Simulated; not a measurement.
Correlation energies from several functionals, in hartree. Species: B+ [He] 2s2; Rn63+ [Ar] 3d5; Mn [Ar] 3d5 4s2; P [Ne] 3s2 3p3. Calculated with a radial shooting solver on a logarithmic mesh with Libxc functionals: non-relativistic Kohn-Sham, PBE, spin-polarised, spherical densities, point nucleus. Every spin shell is full or empty, so the densities are truly spherical. Functionals are evaluated on that one density, not self-consistently.

[
 {"functional": "PW92", "B+": "-0.25217", "Rn63+": "-3.0299", "Mn": "-2.0527", "P": "-1.1127"},
 {"functional": "VWN5", "B+": "-0.25314", "Rn63+": "-3.0386", "Mn": "-2.0627", "P": "-1.1184"},
 {"functional": "PZ", "B+": "-0.25197", "Rn63+": "-3.0234", "Mn": "-2.0420", "P": "-1.1079"},
 {"functional": "Wigner", "B+": "-0.19358", "Rn63+": "-1.1972", "Mn": "-1.2141", "P": "-0.68831"},
 {"functional": "Chachiyo", "B+": "-0.24653", "Rn63+": "-2.9955", "Mn": "-2.0124", "P": "-1.0902"},
 {"functional": "PBE", "B+": "-0.091891", "Rn63+": "-1.2349", "Mn": "-1.0422", "P": "-0.52490"},
 {"functional": "LYP", "B+": "-0.10693", "Rn63+": "-1.2368", "Mn": "-1.0853", "P": "-0.56727"},
 {"functional": "P86", "B+": "-0.10104", "Rn63+": "-1.8269", "Mn": "-1.1917", "P": "-0.59554"},
 {"functional": "PW91", "B+": "-0.10277", "Rn63+": "-1.4579", "Mn": "-1.1376", "P": "-0.57626"},
 {"functional": "AM05", "B+": "-0.22108", "Rn63+": "-2.8025", "Mn": "-1.8799", "P": "-1.0070"},
 {"functional": "TPSS", "B+": "-0.093528", "Rn63+": "-1.2401", "Mn": "-1.0469", "P": "-0.53001"},
 {"functional": "revTPSS", "B+": "-0.098799", "Rn63+": "-1.2492", "Mn": "-1.0688", "P": "-0.54490"},
 {"functional": "r2SCAN", "B+": "-0.091379", "Rn63+": "-1.2519", "Mn": "-1.0664", "P": "-0.52818"},
 {"functional": "B95", "B+": "-0.10625", "Rn63+": "-1.9191", "Mn": "-1.2340", "P": "-0.60086"},
 {"functional": "Tao-Mo", "B+": "-0.070574", "Rn63+": "-1.1834", "Mn": "-0.98264", "P": "-0.47855"}
]

Run times: 4 timed runs behind this took 0.09 to 0.18 s of wall time each, on one thread (processor not recorded).
